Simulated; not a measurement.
Total energies of Co(NCS)2(py)2 (C₁₂H₁₀CoN₄S₂) from the program at r2SCAN-D4/def2-TZVP, gas phase (1 Eh = 27.2114 eV = 2625.5 kJ/mol). The reference geometry is relaxed at PBE-D4/def2-SVP.

```tsv
state	geometry	energy (Eh)
charge 0 quartet	reference	-2861.43944
charge 0 doublet	relaxed at PBE-D4/def2-SVP	-2861.41609
free Co atom (quartet)	–	-1382.70371
free N atom (quartet)	–	-54.58101
free C atom (triplet)	–	-37.83292
free S atom (triplet)	–	-398.08366
free H atom (doublet)	–	-0.49993
```

Single mean-field runs in def2-TZVP are fitted with def2-universal-jkfit.

Task: Which of the charge 0 states is lowest, and how far above it are the others?

Result: The quartet. doublet: -2861.41609 − (-2861.43944) = 0.02335 Eh = 61.3 kJ/mol.

Task: What is the binding energy per atom against free atoms?

Result: Atoms: 1 × (-1382.70371) + 4 × (-54.58101) + 12 × (-37.83292) + 2 × (-398.08366) + 10 × (-0.49993) = -2856.18941 Eh. Binding: -2856.18941 − (-2861.43944) = 5.25003 Eh = 142.86 eV, or 4.93 eV for each of 29 atoms (no zero-point energy, no counterpoise term).

At r2SCAN-D4/def2-TZVP the charge 0 doublet is spin-contaminated (final ⟨S²⟩ up to 1.03, 0.75 for a pure state).

Of two timed runs behind this (r2SCAN-D4/def2-TZVP single point; inputs of 29 atoms), the shorter needed 12 s of wall time and the longer 19 s, on one NVIDIA H100 GPU, with 2 threads of AMD EPYC 7R13. The hosts and some GPUs were shared, and the program was a development build.
